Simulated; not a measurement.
Basis sets compared for Cu(en)F2 (C₂H₈CuF₂N₂). Charge 0, multiplicity 2. Geometry r2SCAN-D4/def2-SVP. The program on 4 threads of Arm Neoverse V1 on a shared host; times are rough, and most runs start from earlier orbitals.

```xyz
15

Cu    1.0326    1.2851   -0.3629
N     0.0827   -0.2804   -1.3400
C    -0.4168   -1.2449   -0.3607
C    -0.9589   -0.4680    0.8445
N     0.0724    0.4699    1.2866
H    -0.6422    0.0983   -1.9511
H     0.8502   -0.5877   -1.9399
H    -1.1891   -1.9258   -0.7619
H     0.4318   -1.8718   -0.0391
H    -1.8401    0.1183    0.5345
H    -1.2943   -1.1640    1.6345
H     0.7682    0.0538    1.9072
H    -0.2479    1.3325    1.7303
F     1.4168    2.6753    0.7413
F     1.9344    1.5094   -1.9234
```

Binding counts from free atoms (Cu doublet, N quartet, C triplet, H doublet, F doublet) in the same basis, without a counterpoise term.

```tsv
level	functions	energy (Eh)	HOMO (eV)	LUMO (eV)	binding per atom (eV)	wall time
PBE-D4/def2-SVP	155	-2029.5789	-4.16	-2.98	3.81	4.7 s
PBE-D4/def2-TZVP (with forces)	279	-2030.3014	-4.71	-3.50	3.75	11 s
PBE0-D4/def2-SVP	155	-2029.6068	-6.54	-1.46	3.70	6.5 s
PBE0-D4/def2-TZVP	279	-2030.3143	-7.00	-1.73	3.65	25 s
r2SCAN0-D4/def2-TZVP	279	-2030.6703	-7.37	-1.33	3.59	35 s
```

Q: Estimate the rows for PBE-D4/def2-TZVPD, PBE0-D4/def2-TZVPD, r2SCAN0-D4/def2-TZVPD.

A: 
```
                level  functions  energy (Eh)  HOMO (eV)  LUMO (eV)  binding per atom (eV)  wall time
    PBE-D4/def2-TZVPD        348   -2030.3092      -4.83      -3.61                   3.76       14 s
   PBE0-D4/def2-TZVPD        348   -2030.3211      -7.07      -1.79                   3.66       40 s
r2SCAN0-D4/def2-TZVPD        348   -2030.6764      -7.43      -1.36                   3.60       73 s
```
